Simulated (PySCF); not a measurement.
Match the calculated data to a structure.

All candidates are C6H11O2P.

* 13C NMR: chemical shifts (computed TMS as zero) by class: 155.2 (1 C), 154.0 (1 C), 133.7 (1 C), 131.1 (1 C), 20.9 (1 C), 20.7 (1 C) ppm [GIAO PBE0/pcSseg-1]
* Rotational structure: rotational constants A, B, C: 1.714, 1.176, 0.995 GHz [GFN2-xTB]
* NMR, other nuclei: isotropic shieldings of nuclei other than C and H, by class: 189 (1 O), 226 (1 O), 296 (1 P) ppm [GIAO PBE0/pcSseg-1]
* 1H NMR: chemical shifts (computed TMS as zero) by class: 6.75 (1 H), 5.99 (1 H), 5.97 (1 H), 5.94 (1 H), 2.35 (1 H), 2.31 (3 H), 2.20 (3 H) ppm [GIAO PBE0/pcSseg-1]
* Dipole: 2.49 D [PBE0/pcSseg-1]

The electronic properties come from PySCF, for the isolated species, density fitting. Levels stand in brackets. The structure is a single GFN2-xTB conformer in the gas phase; no vibrational or solvent corrections. Each NMR value is the plain mean over a class of atoms that symmetry, rotation or inversion makes alike.

Question: Which candidate is it?
A. `COC1=C(C)C[P@H](=O)C1`
B. `CP1(=O)CCC(=O)CC1`
C. `COC1=CCP(CO)C1`
D. `CC(=O)CP1(=O)CCC1`
E. `C=C(C)[P@](=O)(O)/C=C\C`

Answer: E. It is `C=C(C)[P@](=O)(O)/C=C\C`. Numbering: `[CH2:1]=[C:2]([CH3:3])[P@:4](=[O:5])([OH:6])/[CH:7]=[CH:8]\[CH3:9]`. 6 carbons fall into 6 classes; from least to most shielded: fully substituted alkene carbon [C2] (155.2 ppm), alkene CH carbon [C8] (154.0 ppm), alkene CH carbon [C7] (133.7 ppm), terminal =CH2 carbon [C1] (131.1 ppm), allylic carbon [C3] (20.9 ppm), allylic carbon [C9] (20.7 ppm). Hydrogen classes from least to most shielded: 1 H on an alkene CH carbon, C8 (6.75 ppm), 1 H on an alkene CH carbon, C7 (5.99 ppm), 1 H on a terminal =CH2 carbon, C1 (5.97 ppm), 1 H on a terminal =CH2 carbon, C1 (5.94 ppm), 1 H on a hydroxyl oxygen, O6 (2.35 ppm), 3 H on an allylic carbon, C9 (2.31 ppm, a mean of values up to 1.8 ppm apart in this geometry), 3 H on an allylic carbon, C3 (2.20 ppm, a mean of values up to 0.9 ppm apart in this geometry). The other shieldings belong to: 189 ppm, phosphoryl oxygen [O5]; 226 ppm, hydroxyl oxygen [O6]; 296 ppm, phosphoryl phosphorus [P4]. The optimised geometry has point group C1 and is an asymmetric top.

The others, at the same levels:
- `CP1(=O)CCC(=O)CC1` fails: it has 4 carbon classes against 6; its computed 13C shifts are 215.5 (1 C), 39.3 (2 C), 35.8 (2 C), 19.1 (1 C) ppm, 1H shifts are 3.38 (2 H), 2.40 (2 H), 2.12 (2 H), 1.58 (2 H), 1.34 (3 H) ppm and rotational constant A is 2.599 GHz (against 1.714 GHz).
- `CC(=O)CP1(=O)CCC1` fails: it has 5 carbon classes against 6; its computed 13C shifts are 207.7 (1 C), 50.8 (1 C), 41.2 (2 C), 36.2 (1 C), 9.3 (1 C) ppm, 1H shifts are 2.78 (2 H), 2.75 (2 H), 2.62 (2 H), 2.52 (3 H), 1.87 (1 H), 1.30 (1 H) ppm and rotational constant A is 2.482 GHz (against 1.714 GHz).
- `COC1=CCP(CO)C1` fails: its computed 13C shifts are 169.8 (1 C), 95.7 (1 C), 68.7 (1 C), 58.1 (1 C), 35.0 (1 C), 29.3 (1 C) ppm, 1H shifts are 4.42 (1 H), 4.03 (2 H), 3.76 (3 H), 2.80 (2 H), 2.31 (2 H), -0.14 (1 H) ppm and rotational constant A is 2.396 GHz (against 1.714 GHz).
- `COC1=C(C)C[P@H](=O)C1` fails: its computed 13C shifts are 151.9 (1 C), 109.8 (1 C), 57.2 (1 C), 38.9 (1 C), 30.7 (1 C), 15.6 (1 C) ppm, 1H shifts are 7.34 (1 H), 3.79 (3 H), 2.66 (1 H), 2.66 (1 H), 2.61 (1 H), 2.23 (1 H), 1.69 (3 H) ppm and rotational constant A is 2.149 GHz (against 1.714 GHz).

Each candidate is one conformer, not necessarily the lowest. The conformers computed, where there is a choice (atom-mapped SMILES and torsion angles):
- `[CH2:1]=[C:2]([CH3:3])[P@:4](=[O:5])([OH:6])/[CH:7]=[CH:8]\[CH3:9]`: C1–C2–P4–O5 149°, C2–P4–C7–C8 -88°, H–O6–P4–C2 111°
- `[CH3:1][C:2](=[O:3])[CH2:4][P:5]1(=[O:6])[CH2:7][CH2:8][CH2:9]1`: C1–C2–C4–P5 -92°, C2–C4–P5–O6 65°

The conformers of `CP1(=O)CCC(=O)CC1`, `COC1=CCP(CO)C1` and `COC1=C(C)C[P@H](=O)C1` aren't listed.

Timing: 5 timed runs behind this (PBE0/pcSseg-1 NMR shielding; inputs of 20 atoms) took 40 s to 2.4 min of wall time each (median 84 s), on one thread of Arm Neoverse V1 (where recorded). Some hosts were shared with other jobs.
